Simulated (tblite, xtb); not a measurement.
C₆H₅CuO, charge +1, doublet, at the geometry of the source list (GFN-xTB shapes and energies of metal compounds can be far from the true ones) (the multiplicity is a formal guess). Base run: GFN1-xTB run with xtb.

Geometry (Å):
```xyz
13

Cu     0.5221     0.2276     0.8715
C     -1.3600    -0.3730     0.0307
C     -0.3740    -1.3242    -0.3137
C      0.6142    -0.6701    -1.0802
C      0.2397     0.6857    -1.2103
C     -0.9799     0.8693    -0.5241
H     -2.2785    -0.5765     0.5542
H     -0.4118    -2.3785    -0.0994
H      1.4617    -1.1394    -1.5497
H      0.7522     1.4295    -1.7960
H     -1.5594     1.7762    -0.4978
O      1.9734     0.8615     3.2851
C      1.4004     0.6118     2.3298
```
Charge +1, spin multiplicity 2.
All else is at xtb's defaults.
Base energy -23.98671 Eh.

Programs used: tblite, xtb; a row that names a program was run with it.

The base run was repeated with changes; each row names its change, and settings that it needs were set with it.

```csv
change,ΔE vs base (mEh),G_solv (kcal/mol),SCF cycles
base,0.000,-,11
program = tblite; method = gfn1; option = --grad,0.004,-,-
acc = 1000,0.016,-,6
etemp = 5000,-31.051,-,11
alpb = dmf,-79.496,-50.23,11
"program = tblite; method = gfn1; option = (--alpb, water)",-76.365,-,-
acc = 0.0001,0.000,-,17
gbsa = chcl3,-80.313,-51.12,11
etemp = 10000,-103.6,-,11
alpb = acetone,-76.882,-48.82,11
program = tblite; method = gfn1; option = --spin-polarized,-1.602,-,-
etemp = 1000,-3.109,-,11
```

ALPB and GBSA are two models with their own fitted parameters for each solvent, which aren't always the measured dielectric constant.
